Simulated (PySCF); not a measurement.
HBF, charge +1, singlet, geometry from GFN2-xTB (a state made from the parent by changing its charge); B3LYP/6-31G*, IEF-PCM(water) in PySCF.

A correct input:

The PySCF input:
```python
from pyscf import gto, scf, dft, solvent

mol = gto.M(
    atom='''
B    -0.000000   -0.000000   -0.640345
F     0.000000    0.000000    0.557288
H    -0.000000   -0.000000   -1.813872
''',
    basis='6-31g*',
    charge=1,
    spin=0,
    verbose=4,
)

mf = dft.RKS(mol)
mf.xc = 'b3lyp'
mf = mf.PCM()
mf.with_solvent.method = 'IEF-PCM'
mf.with_solvent.eps = 78.3553
mf.kernel()
```

It converges to -125.07009 Eh.

Edit:
```diff
 mf.with_solvent.method = 'IEF-PCM'
-mf.with_solvent.eps = 78.3553
+mf.with_solvent.eps = 'water'
 mf.kernel()
```

Q: Predict the outcome of the edited job.

A: Eps was given the solvent's name. The program stops before any SCF cycle: `TypeError: unsupported operand type(s) for -: 'str' and 'float'`.

Edit:
```diff
 mf.with_solvent.method = 'IEF-PCM'
-mf.with_solvent.eps = 78.3553
+mf.with_solvent.eps = 1.78
 mf.kernel()
```

Q: What does the program do after this edit?

A: The optical dielectric constant of water was typed for the static one. The run ends without an error, but with the wrong result: -125.00785 Eh against -125.07009 Eh for the correct input (39.06 kcal/mol).
